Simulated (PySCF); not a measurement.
## Working out the ionisation energy of Zr²⁺

Zr²⁺ [Kr] 4d2 (3F) → Zr³⁺ [Kr] 4d1 (2D). Computed with PySCF 2.14 in x2c-TZVPPall with one added diffuse shell each of s, p, d, f type (9s7p7d3f1g, 95 functions), with the spin-free X2C one-electron Hamiltonian (Gaussian nucleus). Frozen: [Ar] 3d10. Energies in hartree (1 hartree = 27.21139 eV):

| part | Zr²⁺ (lower) | Zr³⁺ (upper) |
| --- | --- | --- |
| UHF | -3595.543070 | -3594.720167 |
| CCSD correlation | -0.218799 | -0.201396 |
| (T) | -0.004160 | -0.003645 |

Task: What does Hartree-Fock give?

Result: (-3594.720167) − (-3595.543070) = 0.822903 hartree = 22.392 eV.

Task: What do CCSD and CCSD(T) give?

Result: The CCSD correlation energies differ by 0.017403 hartree = 0.474 eV and the triples by 0.000515 hartree = 0.014 eV, so CCSD gives 22.866 eV and CCSD(T) 22.880 eV.

A first-order spin-orbit estimate adds 0.014 eV to CCSD(T) (valence and next inner shell), giving 22.894 eV against 23.170 eV (semi-empirical (NIST evaluation); NIST Atomic Spectra Database, ionization energies).

What remains against the reference includes basis incompleteness, the frozen core and higher excitations.

Of two of the runs behind this (PySCF), the shorter took 22 s of wall time and the longer 26 s, on one thread of Arm Neoverse V2. The hosts were shared with other jobs, which can slow a run. Work shared with other runs, such as the integrals, isn't counted.
